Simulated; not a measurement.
`F/[C]([AlH2])=C\[SiH3]` + HBr → `F/C(Br)=C\[SiH3]` + `[AlH3]`  (substitution at a C–Al bond)

Calculated with an electronic-structure code (gas phase, PBE0-D4/def2-TZVP geometries, no zero-point term in ΔE). CCSD(T)/CBS is the MP2 limit (def2-TZVPP, def2-QZVPP) plus CCSD(T) − MP2 in def2-TZVPP, frozen cores. This one scheme is used for every species. Double bonds are as drawn, so ΔE can hold a change between cis and trans. Functionals use def2-TZVPP. B3LYP here is the variant with VWN-RPA as its local correlation; programs differ in this. For Br outer-core shells are correlated without core-valence functions, which leaves a few kJ/mol of doubt a bond. Scalar relativity is left out up to krypton.

`F/[C]([AlH2])=C\[SiH3]`:

Z-matrix (Å, degrees):
```
Si
C 1 1.870
H 1 1.485 2 110.7
H 1 1.485 2 110.7 3 -120.9
H 1 1.486 2 108.5 3 119.6
C 2 1.334 1 124.0 3 60.1
H 2 1.087 1 120.2 3 -119.9
Al 6 1.962 2 124.6 1 180.0
F 6 1.363 2 117.1 1 0.0
H 8 1.581 6 121.1 2 180.0
H 8 1.583 6 115.2 2 -0.0
```

HBr:

```xyz
2

Br   -0.572   -0.155    0.392
H     0.572    0.155   -0.392
```

`F/C(Br)=C\[SiH3]`:

Cartesian coordinates in Å:
```
F 0.898 -1.473 -1.067
C 1.325 -0.512 -0.259
Br 3.192 -0.553 -0.084
C 0.504 0.341 0.325
Si -1.344 0.281 0.074
H 0.952 1.089 0.966
H -1.889 -1.036 0.490
H -1.690 0.514 -1.352
H -1.947 1.350 0.907
```

`[AlH3]`:

Z-matrix (Å, degrees):
```
Al
H 1 1.586
H 1 1.586 2 120.0
H 1 1.586 2 120.0 3 -179.9
```

```
 level  ΔE (kJ/mol)
r2SCAN         63.4
 B3LYP         67.1
```

(1) What does CCSD(T)/CBS give? (Estimate.)

Largest T1 diagnostic among the species: 0.013.

## Answers

(1) The calculation gave: +69.7 kJ/mol. The listed levels differ from it by -6.3, -2.6 kJ/mol.

In def2-TZVPP, CCSD(T) changes the Hartree–Fock value by −5.9 kJ/mol (the triples alone add −1.7 kJ/mol) and MP2 changes it by −10.8 kJ/mol.

CCSD(T)/CBS has its own doubt, a few kJ/mol and more with outer-core shells, so smaller differences from it don't rank the levels.

Wall-clock times of runs on species here (2 to 11 atoms): PBE0-D4/def2-TZVPP single point (4 runs), 0.35 to 3.4 s each; PBE0-D4/def2-TZVP vibrational analysis (3 runs), 3.5 s to 2.6 min each; PBE0-D4/def2-TZVP relaxation (4 runs), 1.1 to 36 s each; CCSD(T)/def2-TZVPP single point (4 runs), 0.85 s to 2.8 min each. They ran on 2 to 4 threads of various AMD EPYC, Arm Neoverse and Intel Xeon processors (where recorded). Some hosts were shared, so the times are rough. The program was a development build.
